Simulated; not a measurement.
Species: neutral chlorine. Configuration: [Ne] 3s2 3p5.

Calculated with a radial shooting solver on a logarithmic mesh with Libxc functionals: non-relativistic Kohn-Sham, BLYP, spin-polarised, spherical densities, point nucleus; open shells are filled with parallel spins first.

Energy parts (hartree):
total: -460.16494
kinetic: 459.63977
electron-nucleus: -1094.63962
Hartree: 203.00612
exchange-correlation: -28.17121

Orbitals (lengths in bohr, moments of r in powers of bohr; r(max) is where P^2 peaks):
orbital  occ.  eigenvalue (hartree)    <r^2>   <1/r>   r(max)
1s up       1             -100.7693  0.01123   16.55  0.05991
1s down     1             -100.7632  0.01123   16.55  0.05991
2s up       1              -9.22032   0.2372   3.283   0.3637
2s down     1              -9.21502   0.2371   3.282   0.3638
2p up       3              -7.04602   0.2072   3.199   0.3020
2p down     3              -7.03841   0.2071   3.198   0.3021
3s up       1              -0.76475    2.748  0.9020    1.283
3s down     1              -0.72984    2.783  0.8990    1.283
3p up       3              -0.32545    4.064  0.7500    1.421
3p down     2              -0.29464    4.242  0.7398    1.427

The highest occupied level is 3p down at -8.018 eV. For comparison, the ionisation energy in NIST's Atomic Spectra Database is 12.968 eV (measured). In exact Kohn-Sham theory the highest level is minus the ionisation energy, but local and semilocal functionals leave it too shallow, through self-interaction and a potential that decays too fast; potentials with the right tail come closer. The density falls to 0.001 e/bohr^3 at r = 3.93 bohr. Spin moment in Bohr magnetons: 1. Summed over all electrons, <r^2> = 27.95 bohr^2, which gives a Langevin (diamagnetic) susceptibility term of -22.1 x 10^-6 cm^3/mol. The electron density at the nucleus is 3226 e/bohr^3.

The run behind this took 0.09 s (wall time) on one thread (processor not recorded).
